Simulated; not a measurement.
Stretching the Ge2–H3 bond in GaGeH5 (SMILES [GaH2][GeH3]) (multiplicity 1 held, fragments rigid). Energies count from the point at 1.541 Å.
Geometry at that point (charge 0, multiplicity 1):
| atom | x (Å) | y (Å) | z (Å) |
|---|---|---|---|
| Ga | -1.2304 | -0.0777 | -0.2920 |
| Ge | 1.1573 | 0.0702 | 0.2737 |
| H | 1.9820 | -1.1429 | -0.1997 |
| H | 1.7871 | 1.3290 | -0.3615 |
| H | 1.3593 | 0.1998 | 1.7986 |
| H | -2.2172 | 1.0451 | 0.2026 |
| H | -1.8013 | -1.2698 | -1.1461 |

R- and RO- levels are restricted; in cc, def2 and unpolarised 6-31G sets they are followed outwards from rest. Unrestricted levels (U-) break spin symmetry where that is lower. Curves can end on different states.

Frozen-core correlation. Filled d and f shells under p-block atoms count as core.

The values were computed with an electronic-structure code.

Question: One of these levels gives 3.560 eV for the energy at R = 4.932 Å. Which one is it?
(A) R-HF/cc-pVDZ
(B) R-CCSD/cc-pVDZ
(C) U-CCSD(T)/cc-pVDZ
(D) U-HF/cc-pVDZ

Answer: C, U-CCSD(T)/cc-pVDZ. The others give 7.022 (R-HF/cc-pVDZ), 2.852 (U-HF/cc-pVDZ), 3.962 (R-CCSD/cc-pVDZ). With the bond this far stretched, R-CCSD ends too high, and R-HF far more so: this is a failure of these methods on a closed-shell reference, not the bond's true energy.

Doubts at one or more of the structures used: a restricted determinant that unrestricted orbitals would lower (R-HF/cc-pVDZ, R-CCSD/cc-pVDZ); a spin-contaminated determinant (U-HF/cc-pVDZ, U-CCSD(T)/cc-pVDZ); other coupled-cluster roots lie near (R-CCSD/cc-pVDZ); T1 above 0.05 (R-CCSD/cc-pVDZ).
